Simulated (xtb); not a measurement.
H₅O₇Si₂, charge -1, singlet, at the geometry of the source list (a state made from the parent by changing its charge); GFN2-xTB in xtb.

Input for xtb:
```
$ xtb mol.xyz --gfn 2 --chrg -1 --etemp 5000 --json

# file mol.xyz
14

O     -1.22290000     0.87250000     1.46160000
Si    -1.36670000    -0.31270000     0.48050000
O     -2.57040000    -0.23750000    -0.67540000
O     -1.63350000    -1.79030000     1.16750000
O      0.01350000    -0.54220000    -0.46130000
Si     1.35180000     0.32280000    -0.29640000
O      1.13710000     1.52070000     0.76760000
O      2.61180000    -0.66620000     0.07660000
O      1.85180000     0.93060000    -1.74200000
H     -2.45290000     0.48340000    -1.28590000
H     -1.85470000    -2.45590000     0.52360000
H      0.22360000     1.40400000     1.18110000
H      2.38490000    -1.33880000     0.70980000
H      1.52630000     1.80970000    -1.90720000
```

Output, abridged:

```
   ID    Z sym.   atoms
    1    8 O      1, 3-5, 7-9
    2   14 Si     2, 6
    3    1 H      10-14

           -------------------------------------------------
          |                Calculation Setup                |
           -------------------------------------------------

molecular fragmentation (1/2 indicates fragments):
11111111211112
# atoms in fragment 1/2:    12     2
 fragment masses (1/2) :      156.20       17.01
CMA distance (Bohr)    :   5.781
constraining FC (au)   :  0.0500

           -------------------------------------------------
          |                 G F N 2 - x T B                 |
           -------------------------------------------------

          ...................................................
          :                      SETUP                      :
          :.................................................:
          :  # basis functions                  53          :
          :  # atomic orbitals                  51          :
          :  # shells                           25          :
          :  # electrons                        56          :
          :  max. iterations                   250          :
          :  Hamiltonian                  GFN2-xTB          :
          :  restarted?                      false          :
          :  GBSA solvation                  false          :
          :  PC potential                    false          :
          :  electronic temp.         5000.0000000     K    :
          :  accuracy                    1.0000000          :
          :  -> integral cutoff          0.2500000E+02      :
          :  -> integral neglect         0.1000000E-07      :
          :  -> SCF convergence          0.1000000E-05 Eh   :
          :  -> wf. convergence          0.1000000E-03 e    :
          :  Broyden damping             0.4000000          :
          :  net charge                         -1          :
          :  unpaired electrons                  0          :
          ...................................................

 iter      E             dE          RMSdq      gap      omega  full diag
   1    -35.2084640 -0.352085E+02  0.869E+00   10.53       0.0  T
   2    -35.2851465 -0.766825E-01  0.595E+00    8.82       1.0  T
   3    -35.2896670 -0.452046E-02  0.217E+00    8.77       1.0  T
   4    -35.2904651 -0.798065E-03  0.130E+00    8.31       1.0  T
   5    -35.2944976 -0.403257E-02  0.310E-01    8.84       1.0  T
[...]
         :: total energy             -35.104803618385 Eh    ::
[...]
    13   1 H        0.817     0.289     0.753     1.362
    14   1 H        0.817     0.284     0.768     1.375

 Mol. C6AA /au·bohr⁶  :       3344.903804
 Mol. C8AA /au·bohr⁸  :     110887.986772
 Mol. α(0) /au        :         92.432387

Wiberg/Mayer (AO) data.
largest (>0.10) Wiberg bond orders for each atom

 ---------------------------------------------------------------------------
     #   Z sym  total        # sym  WBO       # sym  WBO       # sym  WBO
 ---------------------------------------------------------------------------
     1   8 O    2.005 --     2 Si   1.694    12 H    0.130
     2  14 Si   4.416 --     1 O    1.694     4 O    1.000     3 O    0.955
                             5 O    0.793
     3   8 O    2.021 --     2 Si   0.955    10 H    0.923
     4   8 O    2.043 --     2 Si   1.000    11 H    0.913
     5   8 O    2.177 --     6 Si   1.134     2 Si   0.793
     6  14 Si   4.356 --     7 O    1.182     5 O    1.134     8 O    1.033
                             9 O    1.021
     7   8 O    2.106 --     6 Si   1.182    12 H    0.749
     8   8 O    2.083 --     6 Si   1.033    13 H    0.908
     9   8 O    2.069 --     6 Si   1.021    14 H    0.911
    10   1 H    0.930 --     3 O    0.923
    11   1 H    0.923 --     4 O    0.913
    12   1 H    0.886 --     7 O    0.749     1 O    0.130
    13   1 H    0.917 --     8 O    0.908
    14   1 H    0.919 --     9 O    0.911
 ---------------------------------------------------------------------------

Topologies differ in total number of bonds
Writing topology from bond orders to xtbtopo.mol

molecular dipole:
                 x           y           z       tot (Debye)
 q only:        0.360      -0.101      -0.900
   full:        0.257      -0.453      -1.414       3.829
molecular quadrupole (traceless):
                xx          xy          yy          xz          yz          zz
 q only:      -12.436      -3.684      10.509       9.990      -5.544       1.927
  q+dip:      -16.509      -4.001      14.333      14.329      -6.453       2.175
   full:      -14.353      -3.633      13.217      13.122      -8.776       1.135

           -------------------------------------------------
          | TOTAL ENERGY              -35.104803618385 Eh   |
          | GRADIENT NORM               0.003773434033 Eh/α |
          | HOMO-LUMO GAP               8.700723295322 eV   |
           -------------------------------------------------

normal termination of xtb
```
